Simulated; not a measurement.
Results of a calculation; reference values are marked as such.
The mean radii <r> (bohr) of the occupied orbitals of an atom or ion are listed with their occupations. Level of theory: scalar-relativistic Kohn-Sham, LDA (Slater exchange, Perdew-Wang correlation), spin-polarised, spherical densities, finite nucleus; Fermi nuclear charge, rms radius of each element as measured or else 0.836 A^(1/3) + 0.57 fm (a radial shooting solver on a logarithmic mesh with Libxc functionals).

orbital  occ.      <r>
1s          2  0.01434
2s          2  0.06025
2p          6  0.05564
3s          2   0.1554
3p          6   0.1588
3d         10   0.1443
4s          2   0.3380
4p          6   0.3628
4d         10   0.3775
4f         14   0.3788
5s          2   0.7139
5p          6   0.8045
5d         10   0.9609
6s          2    1.593
6p          6    1.956
7s          2    3.906

Name the element and its charge. Open shells, if any, are filled with parallel spins first.

Answer. Z = 89, actinium, charge +1: Ac+ in [Rn] 7s2. The 1s radius gives Z: for a bare nucleus <r> = (2 gamma + 1)/(2Z) with gamma = sqrt(1 - (Z/c)^2), 0.01416 bohr for Z = 89, and screening makes it slightly larger (0.01434 here). The occupations add up to 88, and the charge is Z minus that.

The run behind this took 0.39 s on one thread (processor not recorded).
